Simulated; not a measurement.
Neutral iron, 26 electrons, occupied as [Ar] 3d6 4s2.

All-electron calculation, non-relativistic Kohn-Sham, TPSS, spin-polarised, spherical densities, point nucleus; open shells are filled with parallel spins first; meta-GGA in the generalised Kohn-Sham scheme. Program: a radial shooting solver on a logarithmic mesh with Libxc functionals.

Energy parts (eV):
| part | energy |
|---|---|
| total | -34386.896 |
| kinetic | 34360.004 |
| electron-nucleus | -81815.412 |
| Hartree | 14579.832 |
| exchange-correlation | -1511.319 |

Orbitals (lengths in bohr, moments of r in powers of bohr):
[
 {"orbital": "1s up", "occ.": "1", "eigenvalue (eV)": "-6946.986", "<r^2>": "0.004684", "<r>": "0.05911", "<r^4>": "0.00005601", "<1/r>": "25.53"},
 {"orbital": "1s down", "occ.": "1", "eigenvalue (eV)": "-6946.990", "<r^2>": "0.004684", "<r>": "0.05911", "<r^4>": "0.00005601", "<1/r>": "25.53"},
 {"orbital": "2s up", "occ.": "1", "eigenvalue (eV)": "-809.4928", "<r^2>": "0.08592", "<r>": "0.2699", "<r^4>": "0.01286", "<1/r>": "5.467"},
 {"orbital": "2s down", "occ.": "1", "eigenvalue (eV)": "-807.7296", "<r^2>": "0.08566", "<r>": "0.2695", "<r^4>": "0.01278", "<1/r>": "5.475"},
 {"orbital": "2p up", "occ.": "3", "eigenvalue (eV)": "-697.0515", "<r^2>": "0.06890", "<r>": "0.2369", "<r^4>": "0.009637", "<1/r>": "5.413"},
 {"orbital": "2p down", "occ.": "3", "eigenvalue (eV)": "-695.6412", "<r^2>": "0.06864", "<r>": "0.2365", "<r^4>": "0.009555", "<1/r>": "5.420"},
 {"orbital": "3s up", "occ.": "1", "eigenvalue (eV)": "-94.6833", "<r^2>": "0.7729", "<r>": "0.8184", "<r^4>": "0.9699", "<1/r>": "1.722"},
 {"orbital": "3s down", "occ.": "1", "eigenvalue (eV)": "-90.2547", "<r^2>": "0.7785", "<r>": "0.8211", "<r^4>": "0.9875", "<1/r>": "1.715"},
 {"orbital": "3p up", "occ.": "3", "eigenvalue (eV)": "-61.7995", "<r^2>": "0.8720", "<r>": "0.8600", "<r^4>": "1.339", "<1/r>": "1.596"},
 {"orbital": "3p down", "occ.": "3", "eigenvalue (eV)": "-57.3889", "<r^2>": "0.8845", "<r>": "0.8654", "<r^4>": "1.391", "<1/r>": "1.586"},
 {"orbital": "3d up", "occ.": "5", "eigenvalue (eV)": "-9.1990", "<r^2>": "1.626", "<r>": "1.104", "<r^4>": "7.599", "<1/r>": "1.229"},
 {"orbital": "3d down", "occ.": "1", "eigenvalue (eV)": "-5.2553", "<r^2>": "2.064", "<r>": "1.212", "<r^4>": "14.69", "<1/r>": "1.167"},
 {"orbital": "4s up", "occ.": "1", "eigenvalue (eV)": "-5.5464", "<r^2>": "10.11", "<r>": "2.949", "<r^4>": "177.1", "<1/r>": "0.4414"},
 {"orbital": "4s down", "occ.": "1", "eigenvalue (eV)": "-4.7419", "<r^2>": "11.54", "<r>": "3.148", "<r^4>": "233.2", "<1/r>": "0.4089"}
]

The highest occupied level is 4s down at -4.742 eV. The density falls to 0.001 e/bohr^3 at r = 4.49 bohr.

The run behind this needed 0.17 s (wall time) on one thread (processor not recorded).
